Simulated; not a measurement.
System: disilicon carbide, CSi₂ (charge 0, singlet). 
Structure (B3LYP-D3(BJ)/def2-TZVP minimum search):
SMILES: [Si]=C=[Si]
```xyz
3

Si     0.1151     0.0000    -1.5581
C     -0.5372     0.0000     0.0000
Si     0.1151     0.0000     1.5581
```

Basis-set convergence of Hartree-Fock and CCSD(T) correlation energies (hartree) with the program. Cores are frozen in MP2, double hybrids, RPA and coupled cluster. Open shells: UHF or UKS. Spin-orbit coupling is left out. No relativistic terms.

```json
[
 {"basis": "aug-cc-pV(D+d)Z", "functions": "87", "E(HF)": "-615.63129", "E(corr, CCSD(T))": "-0.33623"},
 {"basis": "aug-cc-pV(T+d)Z", "functions": "156", "E(HF)": "-615.65418", "E(corr, CCSD(T))": "-0.38559"},
 {"basis": "aug-cc-pV(Q+d)Z", "functions": "258", "E(HF)": "-615.66083", "E(corr, CCSD(T))": "-0.40136"}
]
```

Task: Extrapolate the correlation energy of the two largest sets (X = 3 and 4) as X^-3.

Result: E(corr) = (64·(-0.40136) - 27·(-0.38559))/37 = -0.4129 Eh, an estimate of the basis-set limit. The largest set recovers 97.2 % of it.
